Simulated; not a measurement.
Lr4+, configuration [Rn] 5f13.

Calculated with a radial shooting solver on a logarithmic mesh with Libxc functionals: Dirac Kohn-Sham, BLYP, spin-unpolarised, spherical densities, finite nucleus; open shells are shared between the two j in proportion to 2j + 1; Fermi nuclear charge, rms radius 5.95 fm (estimated from 0.836 A^(1/3) + 0.57 fm).

Energy parts (eV):
total: -1026544.35
kinetic: 1351086.56
electron-nucleus: -2733337.94
Hartree: 371883.61
exchange-correlation: -16176.59

Orbitals (lengths in bohr, moments of r in powers of bohr; <r^-3> diverges for s and p1/2):
orbital     occ.  eigenvalue (eV)  <r^-3>   <1/r>      <r>      <r^2>  small-component weight
1s1/2          2        -153306.8       -   152.6  0.01143  0.0001871                1.67e-01
2s1/2          2        -29985.38       -   39.72  0.04704   0.002700                4.03e-02
2p1/2          2        -29089.03       -   39.88  0.03732   0.001800                4.06e-02
2p3/2          4        -22257.52   53720   26.01  0.04918   0.002952                3.25e-02
3s1/2          2        -7862.902       -   14.21   0.1234    0.01760                1.40e-02
3p1/2          2        -7438.794       -   14.16   0.1149    0.01557                1.41e-02
3p3/2          4        -5819.079   14020   10.47   0.1361    0.02156                1.16e-02
3d3/2          4        -5152.603    2523   10.38   0.1165    0.01594                1.15e-02
3d5/2          6        -4849.017    1801   9.735   0.1225    0.01750                1.10e-02
4s1/2          2        -2160.674       -   6.092   0.2656    0.07985                5.32e-03
4p1/2          2        -1960.157       -   5.993   0.2620    0.07835                5.23e-03
4p3/2          4        -1514.646    3935   4.732   0.3018     0.1035                4.30e-03
4d3/2          4        -1199.174   681.4   4.562   0.2947     0.1000                4.08e-03
4d5/2          6        -1121.555   470.8   4.334   0.3059     0.1075                3.87e-03
4f5/2          6        -705.8471   123.9   4.103   0.2873    0.09570                3.53e-03
4f7/2          8        -683.9064   114.0   4.018   0.2926    0.09911                3.44e-03
5s1/2          2        -539.0377       -   2.782   0.5358     0.3213                1.89e-03
5p1/2          2        -454.2756       -   2.673   0.5496     0.3396                1.79e-03
5p3/2          4        -335.6355    1040   2.185   0.6323     0.4490                1.43e-03
5d3/2          4        -211.6799   156.5   1.969   0.6852     0.5332                1.20e-03
5d5/2          6        -194.2620   105.8   1.875   0.7128     0.5769                1.12e-03
6s1/2          2        -112.2799       -   1.172    1.161      1.503                4.78e-04
6p1/2          2         -85.7733       -   1.055    1.272      1.813                3.95e-04
6p3/2          4         -65.8238   164.2  0.8532    1.514      2.566                2.77e-04
5f5/2    5.57143         -55.9804   16.58   1.401   0.9414      1.058                6.66e-04
5f7/2    7.42857         -53.1822   14.81   1.361   0.9684      1.122                6.34e-04

The highest occupied level is 5f7/2 at -53.182 eV. The density falls to 0.001 e/bohr^3 at r = 3.11 bohr. The electron density at the nucleus is 1.575e+07 e/bohr^3.

Cost: the calculation behind this needed 0.22 s (wall time) on one thread (processor not recorded).
